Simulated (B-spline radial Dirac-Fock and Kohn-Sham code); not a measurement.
## Binding energies of Lr⁺

System: lawrencium as Lr⁺ in the configuration [Rn] 5f14 7s2; nuclear rms radius 5.9465 fm (A = 266).

Level of theory: Dirac-Fock ΔSCF + Breit + QED; a radial atomic solver. The model has no electron correlation. Energies are counted from the vacuum level.

All terms are in eV, carry their sign (relaxation lowers the binding energy) and add up to the binding energy; ⟨r⟩ is the mean radius of the orbital in the initial state.

```tsv
subshell	−ε (Koopmans)	relaxation	Gaunt	retardation	self-energy	vacuum polarisation	binding energy	⟨r⟩ (bohr)
K	154194.6	-119.55	-796.21	77.61	-550.56	164.81	152970.7	0.011
L1	30342.4	-72.48	-103.60	8.49	-97.99	28.96	30105.7	0.047
L2	29363.6	-79.34	-172.51	14.48	-15.03	5.21	29116.4	0.037
L3	22527.4	-70.45	-101.48	25.89	-9.11	-0.80	22371.5	0.049
M1	8027.3	-43.10	-21.74	1.91	-22.98	6.91	7948.3	0.123
M2	7576.2	-45.08	-35.50	2.34	-4.17	1.39	7495.2	0.115
M3	5941.7	-40.15	-20.31	5.47	-2.56	-0.26	5883.9	0.136
M4	5249.3	-44.37	-15.62	1.62	1.28	-0.29	5192.0	0.117
M5	4945.0	-42.86	-11.09	1.76	0.55	-0.26	4893.1	0.123
N1	2230.6	-22.49	-5.39	0.48	-6.38	1.93	2198.7	0.265
N2	2018.1	-22.84	-8.86	0.55	-1.04	0.38	1986.3	0.262
N3	1563.7	-20.20	-4.54	1.39	-0.62	-0.09	1539.6	0.301
N4	1231.7	-20.76	-2.84	0.25	0.40	-0.10	1208.7	0.294
N5	1152.1	-20.03	-1.71	0.30	0.21	-0.09	1130.8	0.305
N6	715.1	-21.34	-0.23	-0.11	0.39	-0.07	693.7	0.287
N7	692.8	-20.95	0.29	-0.10	0.31	-0.07	672.3	0.292
O1	546.5	-10.61	-1.32	0.11	-1.72	0.52	533.5	0.540
O2	455.3	-10.29	-2.12	0.11	-0.23	0.09	442.9	0.555
O3	335.9	-8.57	-0.95	0.33	-0.11	-0.04	326.6	0.635
O4	201.2	-7.65	-0.41	0.03	0.13	-0.03	193.2	0.691
O5	183.1	-7.15	-0.16	0.04	0.09	-0.03	175.9	0.719
O6	30.48	-4.80	0.13	-0.03	0.09	-0.02	25.84	0.959
O7	27.57	-4.51	0.20	-0.03	0.08	-0.02	23.28	0.991
P1	91.83	-2.66	-0.23	0.02	-0.34	0.10	88.72	1.189
P2	61.23	-2.39	-0.33	0.01	-0.02	0.01	58.51	1.305
P3	40.62	-1.56	-0.10	0.04	0.01	-0.01	39.01	1.584
Q1	13.30	-0.18	-0.01	0.00	-0.03	0.01	13.09	3.325
```

For the deepest level, K (1s), the Breit terms make up -0.470 % of the binding energy, QED -0.252 % and orbital relaxation -0.078 %.

Spin-orbit splittings: 2p 6744.9 eV, 3p 1611.2 eV, 3d 298.9 eV, 4p 446.7 eV, 4d 77.89 eV, 4f 21.41 eV, 5p 116.3 eV, 5d 17.33 eV.

Going to the tabulated ground configuration of the next ion removes an electron from Q1 (7s), computed at 13.09 eV. NIST lists 14.54 ± 0.04 eV as the ionisation energy of this species (theoretical), +1.45 eV from the computed value.
